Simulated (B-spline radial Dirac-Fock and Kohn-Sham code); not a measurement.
## Ionisation energies of uranium ions, computed and tabulated

Method: Dirac-Fock ΔSCF + Breit + QED. Computed with an atomic code on a B-spline grid. Each value is the difference of the configuration-average energies of two neighbouring ions in their tabulated ground configurations. The model has no electron correlation. NIST's values refer to the lowest levels; many for high charge states are themselves semi-empirical or theoretical. Where a p, d or f shell is open in either ion the computed value averages over both j values and all terms, while the table refers to the lowest levels; that difference holds spin-orbit splitting (largest in heavy or highly charged ions), term energies where several electrons share open shells, and correlation, and it can reach 10 % or more.

```csv
ion,configuration,computed (eV),NIST (eV),kind,NIST − computed (eV)
U⁵⁹⁺,[Ar] 3d10 4s2 4p3,3932.7,3827 ± 7,theoretical,-105.73
U⁶⁰⁺,[Ar] 3d10 4s2 4p2,4010.1,4214 ± 10,theoretical,+203.85
U⁶¹⁺,[Ar] 3d10 4s2 4p1,4088.0,4299 ± 12,theoretical,+210.96
U⁶²⁺,[Ar] 3d10 4s2,4512.6,4513 ± 15,theoretical,+0.36
U⁶³⁺,[Ar] 3d10 4s1,4597.5,4598 ± 5,semi-empirical,+0.49
U⁶⁴⁺,[Ar] 3d10,7468.2,7393 ± 24,theoretical,-75.18
U⁶⁵⁺,[Ar] 3d9,7640.7,7550 ± 30,theoretical,-90.72
U⁶⁶⁺,[Ar] 3d8,7814.9,7730 ± 40,theoretical,-84.86
U⁶⁷⁺,[Ar] 3d7,7990.6,7910 ± 40,theoretical,-80.60
U⁶⁸⁺,[Ar] 3d6,8167.9,8090 ± 50,theoretical,-77.94
U⁶⁹⁺,[Ar] 3d5,8346.9,8260 ± 50,theoretical,-86.87
U⁷⁰⁺,[Ar] 3d4,8527.4,8650 ± 60,theoretical,+122.59
U⁷¹⁺,[Ar] 3d3,8709.5,8830 ± 60,theoretical,+120.46
U⁷²⁺,[Ar] 3d2,8893.3,9030 ± 70,theoretical,+136.73
U⁷³⁺,[Ar] 3d1,9078.6,9210 ± 90,theoretical,+131.40
```

Problem. Where in this range is the largest relative jump, and why?

Solution. From U⁶³⁺ (4597.5 eV) to U⁶⁴⁺ (7468.2 eV), a factor of 1.62. The configuration goes from [Ar] 3d10 4s1 to [Ar] 3d10, so the next electron comes out of a deeper subshell.
